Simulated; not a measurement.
A geometry optimisation was started from the structure below. F5Si2 (intended: SMILES F[Si](F)[Si](F)(F)F), torsions set: F1-Si2-Si4-F5 = 90 deg.

```xyz
7

F      1.9704    -1.3363     0.2812
Si     1.3162    -0.1062    -0.5176
F      2.2105     1.0716     0.1197
Si    -0.8686     0.1259    -0.0116
F     -1.5436     0.9899     1.1425
F     -1.6708     0.5888    -1.2982
F     -1.4141    -1.3337     0.2842
```
Charge 0, spin multiplicity 2.

Question: Does this structure survive relaxation with PBE0/def2-TZVP, unrestricted as run, and what comes out?

Answer: After 11 energy evaluations the energy has fallen by 7.63 kcal/mol and the intended bonds are there. The end point (Cs): minimum. The set torsions now read 58°.

Final geometry:
```xyz
7

F      1.9926    -1.1290     0.7524
Si     1.3725    -0.2687    -0.4354
F      2.0772     1.1585    -0.3923
Si    -0.9406     0.0229    -0.0240
F     -1.3109     0.7254     1.3381
F     -1.5543     0.8830    -1.1947
F     -1.6366    -1.3921    -0.0439
```

At the end point <S²> = 0.75. Bonds are judged by distance (1.2 times the sum of covalent radii, 1.32 for bridging hydrogen, 1.5 where pieces are held stiffly; atoms across a flat four-ring of two O, N, S or halogen bridges, and doubly bridged s-block atoms, are not joined).
